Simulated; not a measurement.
Reaction: BNH4 (SMILES BN) → BNH3 (SMILES N[BH], doublet) + H (doublet) (the B-H bond breaks)
Each species at its own B3LYP-D3(BJ)/def2-TZVP minimum.

Total energies in hartree. Radicals and triplets start from unrestricted determinants; spin-orbit coupling is neglected. Correlated methods leave the cores frozen. No relativity. For partners of very few electrons the exact lower level stands in for a higher one.

```tsv
species	HF/cc-pVTZ	CCSD(T)/cc-pVTZ	HF/cc-pVQZ	CCSD(T)/cc-pVQZ	CCSDT(Q)/cc-pVTZ
1: BNH4 (SMILES BN)	-81.52660	-81.88933	-81.53287	-81.91470	-81.89031
2: BNH3 (SMILES [BH]N, doublet)	-80.88542	-81.21302	-80.89150	-81.23720	-81.21407
3: H (doublet)	-0.49981	-0.49981	-0.49995	-0.49995	-0.49981
```

Problem. Work out the bond dissociation energy (enthalpy at 298 K, B3LYP-D3(BJ) rigid-rotor harmonic-oscillator terms) in kcal/mol: take Hartree-Fock from cc-pVQZ, extrapolate the CCSD(T) correlation energy as X^-3 (X = 3, 4), and add CCSDT(Q) - CCSD(T) in cc-pVTZ. The further terms named in the bracket sum to -0.00926 hartree. 1 hartree = 627.51 kcal/mol.

Solution. 
Species 1: correlation (64·(-0.38183) - 27·(-0.36273))/37 = -0.39577; step -0.00098; E1 = -81.53287 + (-0.39577) + (-0.00098) = -81.92962
Species 2: correlation (64·(-0.34570) - 27·(-0.32760))/37 = -0.35891; step -0.00105; E2 = -80.89150 + (-0.35891) + (-0.00105) = -81.25146
Species 3: correlation (64·(0.00000) - 27·(0.00000))/37 = 0.00000; step +0.00000; E3 = -0.49995 + (0.00000) + (+0.00000) = -0.49995
-1·E1 +1·E2 +1·E3 -0.00926 = 0.16895 hartree = 106.0 kcal/mol.
